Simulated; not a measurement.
All-electron atom: Pr III in [Kr] 4d10 4f3 5s2 5p4 5d2 (not the ground configuration). Calculated with a radial shooting solver on a logarithmic mesh with Libxc functionals: Dirac Kohn-Sham, PBE, spin-unpolarised, spherical densities, finite nucleus; open shells are shared between the two j in proportion to 2j + 1; Fermi nuclear charge, rms radius 4.8919 fm.

Unscreened Slater integrals over Kohn-Sham orbitals (hartree). Large and small components are both included.

F0(5d5/2,5d5/2): 0.36287
F2(5d5/2,5d5/2): 0.19034
F4(5d5/2,5d5/2): 0.12618
F0(5d5/2,5d3/2): 0.36553
F2(5d5/2,5d3/2): 0.19168
G2(5d5/2,5d3/2): 0.19162
G4(5d5/2,5d3/2): 0.12703
F0(5d5/2,4f7/2): 0.45399
F2(5d5/2,4f7/2): 0.13134
F4(5d5/2,4f7/2): 0.068521
G1(5d5/2,4f7/2): 0.077580
G3(5d5/2,4f7/2): 0.058902
G5(5d5/2,4f7/2): 0.043988
F0(5d5/2,4f5/2): 0.45469
F2(5d5/2,4f5/2): 0.13027
F4(5d5/2,4f5/2): 0.067683
G1(5d5/2,4f5/2): 0.075698
G3(5d5/2,4f5/2): 0.057765
G5(5d5/2,4f5/2): 0.043203
F0(5d3/2,5d3/2): 0.36827
F2(5d3/2,5d3/2): 0.19313
F0(5d3/2,4f7/2): 0.45985
F2(5d3/2,4f7/2): 0.13485
G3(5d3/2,4f7/2): 0.061200
G5(5d3/2,4f7/2): 0.045630
F0(5d3/2,4f5/2): 0.46058
F2(5d3/2,4f5/2): 0.13377
G1(5d3/2,4f5/2): 0.079185
G3(5d3/2,4f5/2): 0.060079
F0(4f7/2,4f7/2): 0.86332
F2(4f7/2,4f7/2): 0.39698
F4(4f7/2,4f7/2): 0.24642
F6(4f7/2,4f7/2): 0.17653
F0(4f7/2,4f5/2): 0.86793
F2(4f7/2,4f5/2): 0.39929
F4(4f7/2,4f5/2): 0.24789
G2(4f7/2,4f5/2): 0.39871
G4(4f7/2,4f5/2): 0.24755
G6(4f7/2,4f5/2): 0.17736
F0(4f5/2,4f5/2): 0.87260
F2(4f5/2,4f5/2): 0.40166
F4(4f5/2,4f5/2): 0.24941

Time and hardware: the run behind this took 0.15 s of wall time on one thread (processor not recorded).
